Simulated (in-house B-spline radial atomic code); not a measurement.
Successive ionisation energies of darmstadtium; each step leads to the configuration of the next row (after the last: [Xe] 4f14 5d3/2(1)). Dirac energy differences include first-order Breit, QED and recoil terms. NIST's values go from ground level to ground level; the uncertainty of those that are theory runs from under 0.1 % in few-electron ions to several per cent in heavy many-electron ones. Computed with a radial B-spline atomic code at the basis-set limit: Dirac-Hartree-Fock, jj configuration that fills j = l - 1/2 first, finite nuclei.

For ions that NIST doesn't list, the configuration is carried over from the isoelectronic series.

A number in brackets counts the electrons of a j subshell.

```
  ion                configuration  ionisation energy (eV)  tabulated value (eV)    tabulated kind  computed minus tabulated (eV)  highest orbital  largest mean radius (bohr)
Ds24+  [Xe] 4f14 5d10 5f5/2(6) 6s2                   611.7                     -                 -                              -            5f5/2                      0.8506
Ds25+  [Xe] 4f14 5d10 5f5/2(5) 6s2                       ?                     -                 -                              -                ?                           ?
Ds26+  [Xe] 4f14 5d10 5f5/2(4) 6s2                       ?                     -                 -                              -                ?                           ?
Ds27+  [Xe] 4f14 5d10 5f5/2(3) 6s2                       ?                     -                 -                              -                ?                           ?
Ds28+  [Xe] 4f14 5d10 5f5/2(2) 6s2                   752.7                     -                 -                              -            6s1/2                     0.81954
Ds29+  [Xe] 4f14 5d10 5f5/2(1) 6s2                   771.6                     -                 -                              -            6s1/2                     0.81225
Ds30+  [Xe] 4f14 5d10 5f5/2(1) 6s1                   800.9                     -                 -                              -            6s1/2                     0.80677
Ds31+      [Xe] 4f14 5d10 5f5/2(1)                   853.2                     -                 -                              -            5f5/2                     0.59976
Ds32+               [Xe] 4f14 5d10                  1086.7                  1087  tabulated theory                           -0.3            5d5/2                      0.5665
Ds33+  [Xe] 4f14 5d3/2(4) 5d5/2(5)                  1126.6                  1125  tabulated theory                            1.6            5d5/2                     0.56257
Ds34+  [Xe] 4f14 5d3/2(4) 5d5/2(4)                  1166.8                  1165  tabulated theory                            1.8            5d5/2                     0.55905
Ds35+  [Xe] 4f14 5d3/2(4) 5d5/2(3)                  1207.4                  1208  tabulated theory                           -0.6            5d5/2                     0.55559
Ds36+  [Xe] 4f14 5d3/2(4) 5d5/2(2)                  1248.4                  1250  tabulated theory                           -1.6            5d5/2                     0.55218
Ds37+  [Xe] 4f14 5d3/2(4) 5d5/2(1)                  1289.8                  1290  tabulated theory                           -0.2            5d5/2                     0.54883
Ds38+           [Xe] 4f14 5d3/2(4)                  1369.5                  1369  tabulated theory                            0.5            5d3/2                     0.52948
Ds39+           [Xe] 4f14 5d3/2(3)                  1412.6                  1412  tabulated theory                            0.6            5d3/2                       0.526
Ds40+           [Xe] 4f14 5d3/2(2)                  1456.0                  1457  tabulated theory                           -1.0            5d3/2                     0.52293
```

Q: Fill in the row of Ds25+.

A: ionisation energy (eV): 646.2; highest orbital: 5f5/2; largest mean radius (bohr): 0.84254.

Q: Fill in the row of Ds26+.

A: ionisation energy (eV): 681.2; highest orbital: 6s1/2; largest mean radius (bohr): 0.83468.

Q: Fill in the row of Ds27+.

A: ionisation energy (eV): 716.7; highest orbital: 6s1/2; largest mean radius (bohr): 0.82702.

Time and hardware: 18 timed runs behind this took 0.69 to 1.4 s of wall time each (median 1 s), on one thread (processor not recorded).
